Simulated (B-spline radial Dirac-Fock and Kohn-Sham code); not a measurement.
Model: configuration-average Dirac-Fock orbitals. Program: an atomic code on a B-spline grid.

Q: This computed X-ray form factor belongs to an atom or ion in its tabulated ground configuration. Which?

| sin θ/λ (Å⁻¹) | f₀ |
| --- | --- |
| 0.05 | 75.826 |
| 0.1 | 75.309 |
| 0.3 | 70.196 |
| 0.4 | 66.267 |
| 0.7 | 52.780 |
| 1.2 | 35.759 |
| 1.6 | 27.640 |
| 3 | 14.102 |
| 5 | 8.247 |

A: Rf²⁸⁺, with 76 electrons in [Xe] 4f14 5d8. f₀ tends to the number of electrons as s goes to zero, which the first rows give only roughly, and the rate of fall reflects the nuclear charge, 104.

Q: This computed X-ray form factor belongs to an atom or ion in its tabulated ground configuration. Which?

| sin θ/λ (Å⁻¹) | f₀ |
| --- | --- |
| 0.05 | 30.978 |
| 0.15 | 30.807 |
| 0.2 | 30.658 |
| 0.4 | 29.674 |
| 0.7 | 27.267 |
| 0.8 | 26.299 |
| 1.8 | 16.404 |
| 2.5 | 11.437 |
| 5 | 4.888 |

A: Ir⁴⁶⁺, with 31 electrons in [Ar] 3d10 4s2 4p1. f₀ tends to the number of electrons as s goes to zero, which the first rows give only roughly, and the rate of fall reflects the nuclear charge, 77.

Q: This computed X-ray form factor belongs to an atom or ion in its tabulated ground configuration. Which?

```tsv
sin θ/λ (Å⁻¹)	f₀
0.06	10.998
0.08	10.997
0.13	10.993
0.28	10.966
0.37	10.941
0.61	10.842
1.7	9.896
2.19	9.299
6.07	4.752
```

A: Rn⁷⁵⁺, with 11 electrons in [Ne] 3s1. f₀ tends to the number of electrons as s goes to zero, which the first rows give only roughly, and the rate of fall reflects the nuclear charge, 86.
